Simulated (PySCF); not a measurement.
# The third ionisation energy along the 6p block

All values are computed (PySCF 2.14, energy differences of UHF-based or UKS calculations, no spin-orbit coupling). Values in eV. The last column holds reference values (NIST; (s) semi-empirical, (t) theoretical, else measured). Unmarked ones compare directly (S terms, centres of terms, or small fine structure); those marked * lie between the lowest fine-structure levels and include a spin-orbit shift.

```json
{"element": "Pb (cc-pVDZ-PP with ECP60MDF, ECP)", "configurations": "[Xe] 4f14 5d10 6s2 → [Xe] 4f14 5d10 6s1", "UHF": "29.768", "MP2 (valence)": "30.238", "SCS-MP2 (valence)": "30.332", "CCSD (valence)": "30.446", "CCSD(T) (valence)": "30.446", "reference": "31.937"}
{"element": "Bi (cc-pVDZ-PP with ECP60MDF, ECP)", "configurations": "[Xe] 4f14 5d10 6s2 6p1 → [Xe] 4f14 5d10 6s2", "UHF": "22.991", "MP2 (valence)": "23.111", "SCS-MP2 (valence)": "23.095", "CCSD (valence)": "23.165", "CCSD(T) (valence)": "23.170", "reference": "25.571 *"}
{"element": "Po (cc-pVDZ-PP with ECP60MDF, ECP)", "configurations": "[Xe] 4f14 5d10 6s2 6p2 → [Xe] 4f14 5d10 6s2 6p1", "UHF": "25.551", "MP2 (valence)": "25.727", "SCS-MP2 (valence)": "25.682", "CCSD (valence)": "25.757", "CCSD(T) (valence)": "25.760", "reference": "27.3 ± 0.7 (s) *"}
```

For Po a determinant mixes LS terms or the coupling is close to jj, so these rows are model values.

"Valence" correlates the outer s and p shells and, in groups 3 to 12 and the f block, the outer d or f shell, open or full, or the next shell where the ion has no valence electron left; the wider scheme adds the next inner shell.
